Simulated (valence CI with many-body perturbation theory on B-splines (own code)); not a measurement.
# Which ion has this spectrum?

A relativistic CI+MBPT calculation for an atom or ion with 33 electrons gives these levels (Ry):

```
  J  Parity       E     g
3/2     odd   0.000  1.35
3/2     odd  14.221  1.46
3/2    even  14.254  0.78
5/2     odd  14.705  1.19
1/2     odd  15.325  0.66
5/2    even  17.964  1.20
5/2    even  23.656  1.47
1/2    even  25.007  2.06
3/2    even  25.153  1.18
5/2    even  28.390  0.96
3/2    even  28.453  0.90
1/2    even  28.462  0.19
7/2    even  28.891  1.03
3/2     odd  29.635  1.31
```

The energies are calculated, and their last digits are not significant.

(1) Which is it?
A. Pb49+
B. Fr54+
C. Ra55+
D. At52+

Results:

(1) D. At52+, ground level (4s^2 4p1/2^2 4p3/2) J=3/2.

Time and hardware: the run behind this took 4.1 min of wall time on one thread of Intel Xeon 6975P-C (Granite Rapids). The host was shared with other jobs.
